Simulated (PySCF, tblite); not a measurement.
Isomers of C3H13NO2Si3, one GFN2-xTB conformer each. Single-point energies are computed at PBE0/pcSseg-1 (PySCF, gas phase, no added dispersion term), electronic only.

Question: Rank them by PBE0/pcSseg-1 energy, lowest first (kcal/mol).
A. `[CH3:1][CH2:2][O:3][C:4](=[O:5])[SiH2:6][N:7]([SiH3:8])[SiH3:9]` with C1–C2–O3–C4 160°, C2–O3–C4–O5 1°, O3–C4–Si6–N7 180°, C4–Si6–N7–Si8 6°
B. `[CH3:1][NH:2][SiH2:3][C:4](=[O:5])[Si@H:6]([OH:7])[CH2:8][SiH3:9]` with C1–N2–Si3–C4 -168°, N2–Si3–C4–O5 -143°, Si3–C4–Si6–O7 -26°, C4–Si6–O7–H 22°, C4–Si6–C8–Si9 164°

Answer: A (0.0), B (9.5).

As drawn, the lower has a C(=O)–O unit, which the higher lacks; the higher has an O–H bond, an N–H bond and an Si–O bond, which the lower lacks. GFN2-xTB itself gives, in the same order: 0.0, 39.6. Both levels put the same isomer lowest.

Question: Which frontier levels, dipoles and rotational constants go with these structures?

Answer: 
```
                       SMILES  HOMO (eV, PBE0/pcSseg-1)  LUMO (eV)  dipole (D)       A, B, C (MHz)
CCOC(=O)[SiH2]N([SiH3])[SiH3]                     -7.43      -0.60        2.42  2325, 452.9, 387.7
CN[SiH2]C(=O)[Si@H](O)C[SiH3]                     -6.18      -1.84        3.29  1626, 486.5, 397.2
```

Question: What happens when harmonic zero-point energies from GFN2-xTB frequencies are added?

Answer: 
| SMILES | ZPE (kcal/mol) | electronic (kcal/mol) | with ZPE (kcal/mol) |
| --- | --- | --- | --- |
| CCOC(=O)[SiH2]N([SiH3])[SiH3] | 93.7 | 0.0 | 0.0 |
| CN[SiH2]C(=O)[Si@H](O)C[SiH3] | 95.0 | 9.5 | 10.8 |

The zero-point energies span 1.3 kcal/mol. The order is unchanged.

Wall time of the runs with 22 atoms in the input: PBE0/pcSseg-1 NMR shielding in PySCF (2 runs), 92 s to 1.9 min each. They ran on one thread of Arm Neoverse N1 or Arm Neoverse V1. The times give a sense of scale. The hosts were shared with other jobs, which can slow a run.
